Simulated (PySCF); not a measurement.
Several orderings of computed values.

Species are written as SMILES; each is one conformer at its optimised geometry, gas phase, non-relativistic unless stated; the electronic structure was computed with PySCF and density fitting.

Dipoles, sizes and rotational constants follow the conformer. The torsions of the flexible species, by atom-mapped SMILES:
- `[CH2:1]=[CH:2][c:3]1[cH:4][cH:5][n:6][c:7]([CH3:8])[cH:9]1`: C1–C2–C3–C4 7°
- `[CH2:1]=[C:2]([CH3:3])[c:4]1[cH:5][cH:6][cH:7][cH:8][n:9]1`: C1–C2–C4–C5 5°
- `[H]/[N:2]=[CH:3]/[C@@H:4]1[C@H:5]2[C@H:6]([CH3:7])[C@:8]12[C:9]#[CH:10]`: N2–C3–C4–C5 -147°
- `[CH2:1]=[CH:2][p:3]1[c:4]([SiH3:5])[cH:6][c:7]([F:8])[c:9]1[SiH3:10]`: C1–C2–P3–C4 122°
- `[O:1]=[S:2]1(=[O:3])[CH2:4][CH:5]([CH2:6][F:7])[CH2:8]1`: C4–C5–C6–F7 -67°
- `[F:1][C:2]([F:3])([F:4])[C:5]([SiH3:6])([SiH3:7])[CH:8]([Cl:9])[Cl:10]`: F1–C2–C5–Si6 -174°, C2–C5–C8–Cl9 -158°
- `[CH3:1]/[N:2]=[CH:3]\[C:4]1=[CH:5][C@@H:6]2[CH:7]=[CH:8][C@H:9]12`: N2–C3–C4–C5 -4°
- `[CH3:1][CH:2]([CH3:3])[N:4]([CH3:5])[SiH:6]([PH2:7])[PH2:8]`: C1–C2–N4–C5 -144°, C2–N4–Si6–P7 160°, H–P7–Si6–N4 58°, H–P7–Si6–N4 -36°, H–P8–Si6–N4 -121°, H–P8–Si6–N4 147°

The conformers of `CC1=NN([SiH](C)C)C[C@H]1F` and `CC(C)O[C@H]1CC(=O)CO1` aren't listed.

**Question.** Rank by HOMO–LUMO gap, lowest first (PBE0/pcSseg-1 at GFN2-xTB geometries).
A. `C=Cp1c([SiH3])cc(F)c1[SiH3]`
B. `FC(F)(F)C([SiH3])([SiH3])C(Cl)Cl`
C. `C=C(C)c1ccccn1`
D. `CC1=NN([SiH](C)C)C[C@H]1F`
E. `C1S(CC1CF)(=O)=O`
F. `C/N=C\C1=C[C@@H]2C=C[C@H]12`
G. `[H]/N=C/[C@@H]1[C@H]2[C@H](C)[C@@]21C#C`
H. `Cc1cc(C=C)ccn1`

**Answer.** A (5.04 eV), F (5.34 eV), C (5.55 eV), H (5.77 eV), D (6.14 eV), G (6.50 eV), B (8.36 eV), E (9.26 eV).

**Question.** Rank by smallest rotational constant, highest first (GFN2-xTB).
A. `C=C1C[C@@](C)(C#N)C1=C`
B. `CC(C)N(C)[SiH](P)P`
C. `C=C(C)C1=CC=CC=N1`
D. `[H]/N=C/[C@@H]1[C@H]2[C@H](C)[C@@]21C#C`
E. `FC(F)(F)C([SiH3])([SiH3])C(Cl)Cl`

**Answer.** A (1.234 GHz), C (0.964 GHz), D (0.888 GHz), B (0.643 GHz), E (0.562 GHz).

**Question.** Give the two extremes of that set in cm⁻¹.

**Answer.** `FC(F)(F)C([SiH3])([SiH3])C(Cl)Cl`: 0.0188 cm⁻¹; `C=C1C[C@@](C)(C#N)C1=C`: 0.0412 cm⁻¹.

**Question.** Rank by HOMO energy, lowest first (PBE0/pcSseg-1 at GFN2-xTB geometries).
A. `CC(C)O[C@H]1CC(=O)CO1`
B. `C1([C@@H](CN([SiH](C)C)N=1)F)C`
C. `FC(F)(F)C([SiH3])([SiH3])C(Cl)Cl`
D. `O=S1(=O)CC(CF)C1`
E. `CC(C)N(C)[SiH](P)P`
F. `C=C1[C@](C#N)(CC1=C)C`
G. `c1(C(C)=C)ccccn1`
H. `C#C[C@]12[C@H]([C@@H]1[C@H]2/C=N/[H])C`

**Answer.** C (-8.93 eV), D (-8.59 eV), A (-7.29 eV), F (-7.13 eV), H (-6.91 eV), G (-6.78 eV), E (-6.25 eV), B (-6.02 eV).

**Question.** Give the two extremes of that set in hartree.

**Answer.** `FC(F)(F)C([SiH3])([SiH3])C(Cl)Cl`: -0.328 Eh; `CC1=NN([SiH](C)C)C[C@H]1F`: -0.221 Eh.

**Question.** Rank by dipole moment, lowest first (PBE0/pcSseg-1 at GFN2-xTB geometries).
A. `C=C1C[C@@](C)(C#N)C1=C`
B. `C/N=C\C1=C[C@@H]2C=C[C@H]12`
C. `C=Cp1c([SiH3])cc(F)c1[SiH3]`
D. `C=C(C)C1=CC=CC=N1`
E. `n1c(C)cc(C=C)cc1`

**Answer.** C (1.44 D), D (1.74 D), E (2.14 D), B (2.32 D), A (4.07 D).

Run times: 11 timed runs behind this (PBE0/pcSseg-1 NMR shielding; inputs of 15 to 23 atoms) took 25 s to 2.4 min of wall time each (median 49 s), on one thread of various Arm Neoverse processors (where recorded). Some hosts were shared with other jobs, which can slow a run.
